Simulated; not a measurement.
Consider the formal exchange of groups at the Si–Si bond: `[CH3][AlH][O][SiH2][SiH3]` + `BB1CC1` → `[SiH3]BB1CC1` + `[CH3][AlH][O][SiH3]`.

Program: an electronic-structure code. Geometries: PBE0-D4/def2-TZVP. ΔE: electronic, gas phase. CBS: MP2 limit from def2 TZ/QZ plus the TZ coupled-cluster correction, frozen cores. Each species was taken in one conformer, which may not be the lowest.

```
                    species  CCSD(T)/def2-TZVPP energy (Eh)
`[CH3][AlH][O][SiH2][SiH3]`                      -938.77785
                   `BB1CC1`                      -129.15884
             `[SiH3]BB1CC1`                      -419.41366
      `[CH3][AlH][O][SiH3]`                      -648.52537
```

Question: Work out ΔE.

Answer: ΔE = (-419.41366) + (-648.52537) − (-938.77785) − (-129.15884) = -0.00234 Eh = -6.1 kJ/mol. CCSD(T)/CBS gives -4.6 kJ/mol.

Largest T1 diagnostic among the species: 0.016.

The D4 term adds +4.2 kJ/mol with B3LYP and +2.5 kJ/mol with PBE0; it sums over pairs of atoms, weighted by their polarisabilities, and B3LYP, whose exchange is more repulsive, gets the larger term. In def2-TZVPP, CCSD(T) changes the Hartree–Fock value by −4.1 kJ/mol (the triples alone add −1.3 kJ/mol) and MP2 changes it by −5.4 kJ/mol.

B3LYP here is the variant with VWN-RPA as its local correlation; programs differ in this.

Wall-clock times of runs on species here (10 to 14 atoms): PBE0-D4/def2-TZVPP single point (4 runs), 2.3 to 6 s each on 2 to 4 threads; PBE0-D4/def2-TZVP vibrational analysis (2 runs), 1.7 to 3.6 min each on 2 threads. They ran on various AMD EPYC and Arm Neoverse processors (where recorded). Some hosts were shared, so the times are rough. The program was a development build.
